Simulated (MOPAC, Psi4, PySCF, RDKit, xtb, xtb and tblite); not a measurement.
Two geometries of SMILES [SiH2]([SiH2][SiH3])c1sccc1, relaxed at GFN2-xTB with one dihedral held; other torsions can differ between them too.

Structure A

```
18

Si     2.0486     1.3484    -0.8227
Si     2.4301    -0.5974     0.3800
Si     0.5113    -1.5673     1.2649
C     -0.9465    -0.4939     0.7703
C     -1.8898    -0.7035    -0.1907
C     -2.7911     0.3705    -0.3539
C     -2.5213     1.4016     0.4856
S     -1.1656     1.0719     1.4889
H      3.1240     1.6955    -1.7548
H      0.8275     1.2284    -1.6266
H      1.8655     2.5064     0.0544
H      3.3906    -0.3539     1.4694
H      3.1230    -1.5952    -0.4538
H      0.1814    -2.9057     0.7572
H      0.4837    -1.6620     2.7303
H     -1.9378    -1.6123    -0.7648
H     -3.6005     0.3736    -1.0626
H     -3.0352     2.3370     0.5859
```

Structure B

```
18

Si     2.0410     1.4103    -0.7847
Si     2.4398    -0.5089     0.4490
Si     0.5425    -1.6054     1.2201
C      0.1604    -3.0622     0.1028
C      0.2555    -4.3995     0.3477
C     -0.0615    -5.2097    -0.7639
C     -0.3925    -4.4782    -1.8577
S     -0.3226    -2.7897    -1.5431
H      3.2583     2.0925    -1.2306
H      1.2541     1.1301    -1.9879
H      1.2827     2.3921    -0.0036
H      3.2953    -0.1913     1.6061
H      3.2645    -1.4495    -0.3301
H      0.6211    -2.1880     2.5662
H     -0.6466    -0.7405     1.2071
H      0.5433    -4.7926     1.3071
H     -0.0445    -6.2853    -0.7478
H     -0.6779    -4.8208    -2.8326
```

Q: Which is lower in energy at the level PBE0-D3(BJ)/def2-SVP // GFN2-xTB (Psi4), and by how much?

A: A is lower, by 3.02 kJ/mol (dihedral Si1–Si2–Si3–C4: 0° in A, 100° in B).

E(B) − E(A) in kJ/mol at the other levels, on the same two geometries: GFN2-xTB (xtb and tblite) 3.39; MMFF94 // GFN2-xTB (RDKit) -3.98; PBE0/def2-SVP // GFN2-xTB (Psi4) -0.66; PBE/def2-SVP // GFN2-xTB (Psi4) -1.24; PBE-D3(BJ)/def2-SVP // GFN2-xTB (Psi4) 2.34; UFF // GFN2-xTB (RDKit) 0.90; AM1, restricted, heats of formation // GFN2-xTB (MOPAC) -1.41; PM3, restricted, heats of formation // GFN2-xTB (MOPAC) -5.50; GFN1-xTB // GFN2-xTB (xtb) 2.89; restricted B3LYP/6-31G*, spherical d, density fitting // GFN2-xTB (PySCF) -4.45; restricted Hartree-Fock/6-31G*, spherical d, density fitting // GFN2-xTB (PySCF) -4.59; restricted LDA (SVWN5)/6-31G*, spherical d, density fitting // GFN2-xTB (PySCF) 0.82; restricted B3LYP/6-311+G**, spherical d, density fitting // GFN2-xTB (PySCF) -3.88.
